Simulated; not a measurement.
Results of a calculation; reference values are marked as such.
Nb+, 40 electrons, occupied as [Ar] 3d10 4p6 4d4 4f2 (not the ground configuration).

Code: a radial shooting solver on a logarithmic mesh with Libxc functionals. Model: scalar-relativistic Kohn-Sham, B86b exchange with PBE correlation, spin-unpolarised, spherical densities, finite nucleus; Fermi nuclear charge, rms radius 4.324 fm.

Energy parts (eV):
part                       energy
total                 -103799.453
kinetic                106871.069
electron-nucleus      -249027.756
Hartree                 41571.669
exchange-correlation    -3214.435

Orbitals (lengths in bohr, moments of r in powers of bohr):
[
 {"orbital": "1s", "occ.": "2", "eigenvalue (eV)": "-18842.44", "<r^2>": "0.001757", "<r^4>": "7.984e-06", "<1/r>": "42.40"},
 {"orbital": "2s", "occ.": "2", "eigenvalue (eV)": "-2661.334", "<r^2>": "0.02944", "<r^4>": "0.001492", "<1/r>": "9.528"},
 {"orbital": "2p", "occ.": "6", "eigenvalue (eV)": "-2379.656", "<r^2>": "0.02317", "<r^4>": "0.001070", "<1/r>": "9.274"},
 {"orbital": "3s", "occ.": "2", "eigenvalue (eV)": "-468.7807", "<r^2>": "0.2247", "<r^4>": "0.07829", "<1/r>": "3.255"},
 {"orbital": "3p", "occ.": "6", "eigenvalue (eV)": "-376.6291", "<r^2>": "0.2308", "<r^4>": "0.08707", "<1/r>": "3.094"},
 {"orbital": "3d", "occ.": "10", "eigenvalue (eV)": "-225.9635", "<r^2>": "0.2247", "<r^4>": "0.09836", "<1/r>": "2.859"},
 {"orbital": "4p", "occ.": "6", "eigenvalue (eV)": "-58.7481", "<r^2>": "1.773", "<r^4>": "4.866", "<1/r>": "1.075"},
 {"orbital": "4d", "occ.": "4", "eigenvalue (eV)": "-23.4432", "<r^2>": "3.164", "<r^4>": "17.52", "<1/r>": "0.8017"},
 {"orbital": "4f", "occ.": "2", "eigenvalue (eV)": "-3.1458", "<r^2>": "43.68", "<r^4>": "3122", "<1/r>": "0.1968"}
]

The highest occupied level is 4f at -3.146 eV. The electron density at the nucleus is 8.387e+04 e/bohr^3 (large components only).

Run time: the calculation behind this took 0.15 s on one thread (processor not recorded).
